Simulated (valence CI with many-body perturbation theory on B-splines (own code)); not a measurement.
**Energy levels of Fr81+**

Level of theory: configuration interaction combined with many-body perturbation theory (CI+MBPT): four valence electrons over a frozen Dirac-Fock core [He], radial functions for each j: 11 s, 11 p, 9 d, 7 f, 5 g, 2 h, 1 i, with the one-electron correlation potential Σ1, the two-electron term Σ2, the three-electron term Σ3, Breit, model QED; selected CI, second order for the rest (own B-spline code, finite nucleus).

No measured spectrum was set against this ion. As an estimate, large intervals hold to a few tenths of a per cent, small ones and those within an open d or f shell to about a per cent. Among the levels kept, up to 280 cm⁻¹ of a level comes from second order outside the variational space, and about a tenth of that is noise between levels of different J, which matters for small intervals.

Levels 91 to 104 of 104, with energies above the lowest level, (2s^2 2p1/2^2) J=0. "Leading %" is the weight of the configuration and term that name the level; weights of strongly mixed levels are sums over their largest components and can fall short. In the jj column 3d3/2^4 stands for four electrons in 3d with j = 3/2. Lifetimes count E1, E2, E3, M1 and M2 decay at the calculated energies, and are blank where another channel may lead or the interval is too uncertain; long ones can be off by a factor of two.

| No. | Configuration | Term | J | E (eV) | Leading % | Lifetime | Leading jj | g |
| --- | --- | --- | --- | --- | --- | --- | --- | --- |
| 91 | 2s.2p2.3p | 3D° | 3 | 19938 | 47 | 1.86 fs | 2s 2p1/2 2p3/2 3p3/2 (98 %) | 1.157 |
| 92 | 2s.2p2.3d | 3D | 3 | 19945 | 33 | 292 as | 2s 2p1/2 2p3/2 3d3/2 (99 %) | 1.212 |
| 93 | 2s.2p2.3d | 3D | 2 | 19954 | 35 | 256 as | 2s 2p1/2 2p3/2 3d3/2 (100 %) | 1.282 |
| 94 | 2s.2p2.3p | 3P° | 0 | 19956 | 79 | 11.0 fs | 2s 2p1/2 2p3/2 3p3/2 (100 %) |  |
| 95 | 2s.2p2.3p | 1D° | 2 | 19960 | 43 | 2.17 fs | 2s 2p1/2 2p3/2 3p3/2 (99 %) | 1.082 |
| 96 | 2s.2p2.3p | 3S° | 1 | 19962 | 33 | 1.94 fs | 2s 2p1/2 2p3/2 3p3/2 (99 %) | 1.368 |
| 97 | 2s.2p2.3d | 3P | 1 | 19966 | 34 | 244 as | 2s 2p1/2 2p3/2 3d3/2 (100 %) | 1.699 |
| 98 | 2s.2p2.3p | 3P° | 1 | 19970 | 49 | 6.47 fs | 2s 2p1/2 2p3/2 3p3/2 (98 %) | 1.167 |
| 99 | 2s.2p2.3d | 3F | 2 | 20024 | 69 | 2.03 fs | 2s 2p1/2 2p3/2 3d3/2 (98 %) | 0.829 |
| 100 | 2s.2p2.3d | 3G | 3 | 20028 | 48 | 3.35 fs | 2s 2p1/2 2p3/2 3d3/2 (100 %) | 0.874 |
| 101 | 2s.2p2.3d | 3D | 1 | 20035 | 38 | 942 as | 2s 2p1/2 2p3/2 3d3/2 (98 %) | 0.666 |
| 102 | 2s.2p2.3d | 3F | 2 | 20055 | 31 | 243 as | 2s 2p1/2 2p3/2 3d3/2 (99 %) | 0.967 |
| 103 | 2s.2p2.3d | 3D | 1 | 20056 | 49 | 251 as | 2s 2p1/2 2p3/2 3d3/2 (98 %) | 0.896 |
| 104 | 2s.2p2.3d | 3P | 0 | 20067 | 79 | 208 as | 2s 2p1/2 2p3/2 3d3/2 (100 %) |  |

The calculation behind this took 3.3 min of wall time on one thread of Arm Neoverse V2. The host was shared with other jobs.
